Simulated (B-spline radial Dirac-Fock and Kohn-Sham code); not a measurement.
**Rf⁵⁺: input and output of one calculation**

ΔSCF core binding energies without Breit or QED terms, calculated with a B-spline atomic structure program. Keys: rel is the Hamiltonian (dirac, or spin-free x2c and nr, where L3 and M5 stand for the whole 2p and 3d shells), method is hf or an exchange,correlation pair (spin-unpolarised, also for the hole states), nuc the nuclear model, radius_factor scales its radius, rmax is the box in bohr, h the logarithmic mesh step, order the B-spline order, points the quadrature points per cell, c_factor scales the speed of light, and damp, ndamp, maxit and tol steer the iteration. The run stops when the commutator error falls below 10·tol·max(1, Z/10), or the numerical noise floor, and the energy has settled to about 1e-8 Ha; the virial ratio is −V/T.

Input (task.json):

```json
{"items": [{"Z": 104, "q": 5, "cfg": [[1, 0, 2], [2, 0, 2], [2, 1, 6], [3, 0, 2], [3, 1, 6], [3, 2, 10], [4, 0, 2], [4, 1, 6], [4, 2, 10], [4, 3, 14], [5, 0, 2], [5, 1, 6], [5, 2, 10], [5, 3, 13], [6, 0, 2], [6, 1, 6]], "A": 267, "rrms": 5.9532, "do": "settings", "holes": ["K", "L3", "M5"],
  "settings": [{"rel": "dirac", "method": "hf", "nuc": "fermi", "radius_factor": 1.0, "rmax": 45.0, "h": 0.3, "order": 8, "points": 10, "c_factor": 1.0, "maxit": 60, "damp": 0.5, "ndamp": 3, "tol": 1e-08}]}]}
```

Command: `python xray2_run.py task.json out`

Ground-state iterations:

```
iter   energy (Ha)        error
   1   -38665.65314603  6.20e+00
   2   -38680.61894094  7.74e-01
   3   -38687.44916750  1.89e-01
   4   -38687.77997887  6.96e-02
   5   -38687.81676997  2.15e-02
   6   -38687.81986309  4.67e-03
   7   -38687.82005104  1.84e-03
   8   -38687.82010464  2.81e-04
   9   -38687.82010568  4.74e-06
  10   -38687.82010568  1.09e-06
  11   -38687.82010568  4.54e-08
```

The ground state converged in 11 iterations, with total energy -38687.82011 Ha, virial ratio 1.75447 and highest orbital energy -84.04 eV. ΔSCF binding energies: K (1s) 158012.2 eV, L3 (2p3/2) 23028.4 eV, M5 (3d5/2) 5094.0 eV.
